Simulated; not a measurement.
Fm+, configuration [Rn] 5f12 7s1. Method: Dirac Kohn-Sham, PBEsol, spin-unpolarised, spherical densities, finite nucleus; open shells fill j = l - 1/2 first; Fermi nuclear charge, rms radius 5.89 fm (estimated from 0.836 A^(1/3) + 0.57 fm); computed with a radial shooting solver on a logarithmic mesh with Libxc functionals.

Normalised radial functions P(r) = r R(r) (large component), r in bohr:

```
   r/bohr * 5f7/2, o 7s1/2 (the largest magnitude, 1.01, reaches the edge; | marks zero, & curves that meet)
0.0005871                             *o
0.0008085                             *o
 0.001105                             *o
 0.001521                             *o
 0.002095                             *o
 0.002885                             *o
 0.003941                             *o
 0.005428                             *o
 0.007474                             *o
  0.01029                             *o
  0.01406                             &
  0.01937                            o*
  0.02667                           o *
  0.03673                           o *
  0.05017                            o|*
   0.0691                             |o *
  0.09515                             |  o  *
    0.131                             |o        *
    0.179                          o  |             *
   0.2465                          o  |            *
   0.3395                             | o *
   0.4675                  *          |    o
   0.6387      *                      o
   0.8796  *                   o      |
    1.211       *               o     |
    1.668               *             |   o
    2.279                     *       |            o
    3.138                         *   |                o
    4.322                            *|           o
    5.952                             *     o
    8.131                             *o
     11.2                             &
```

5f7/2: eigenvalue -10.735 eV, 1 radial node at r = 0.373 bohr, <r> = 1.15 bohr, 90 % of the charge inside 1.87 bohr. 7s1/2: eigenvalue -9.550 eV, 6 radial nodes at r = 0.0131, 0.0553, 0.142, 0.310, 0.647, 1.50 bohr, <r> = 3.48 bohr, 90 % of the charge inside 5.07 bohr.

The run behind this needed 0.22 s of wall time on one thread (processor not recorded).
